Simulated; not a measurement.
Ligand exchange: BH2Cl + InH2I → BH2I + InH2Cl

Species: BH2Cl `BCl`, singlet; InH2I `[InH2][I]`, singlet; BH2I `BI`, singlet; InH2Cl `[Cl][InH2]`, singlet. The partners trade Cl for I: B–Cl and In–I bonds give way to B–I and In–Cl.

Shapes, held fixed at every level: PBE0-D4/def2-TZVP. Programs: an electronic-structure code. The zero-point and thermal change to 298 K, harmonic and unscaled (PBE0-D4/def2-TZVP), is -1.5 kJ/mol.

(1) Estimate ΔH(298 K) of this reaction.

## Answers

(1) The highest level, CCSD(T)/def2-TZVPP, gives ΔH(298 K) = +44.6 kJ/mol; the levels span +44.6 to +63.1. The column of differences is taken from that level and isn't an error. No measured value is set beside it here. For atoms past krypton def2 sets carry core potentials with scalar relativity. Outer-core shells of I, In are correlated, in sets that cover them unevenly. Core time is wall time times threads, on shared x86 and Arm servers, and rough.

| level | kind | ΔH(298 K) (kJ/mol) | less CCSD(T)/def2-TZVPP | core time (sum over the molecules) |
| --- | --- | --- | --- | --- |
| SPW92/def2-TZVPP | LDA | +49.4 | +4.8 | 5 s |
| PBE0-D4/def2-TZVPP | global hybrid | +49.2 | +4.6 | 9.7 s |
| r2SCAN0-D4/def2-TZVPP | global hybrid | +50.0 | +5.4 | 18 s |
| wB97X-V/def2-TZVPP | range-separated hybrid | +48.3 | +3.7 | 26 s |
| B2PLYP/def2-TZVPP | double hybrid | +48.0 | +3.4 | 17 s |
| MP2/def2-SVP | perturbation theory | +63.1 | +18.5 | – |
| CCSD/def2-TZVPP | coupled cluster or CI | +45.9 | +1.3 | – |
| CCSD(T)/def2-TZVPP | coupled cluster or CI | +44.6 | 0.0 | 37 s |

Time and hardware: 25 timed runs behind this (inputs of 4 atoms) took 0.25 to 18 s of wall time each (median 1.5 s), on 2 to 4 threads of Arm Neoverse V1 (where recorded). For example: CCSD(T)/def2-SVP single point (3 runs), 0.25 to 1.5 s each; PBE0-D4/def2-TZVP vibrational analysis (4 runs), 3.1 to 18 s each. The times give a sense of scale, and aren't a controlled comparison. Some hosts were shared with other jobs. The program was a development build.
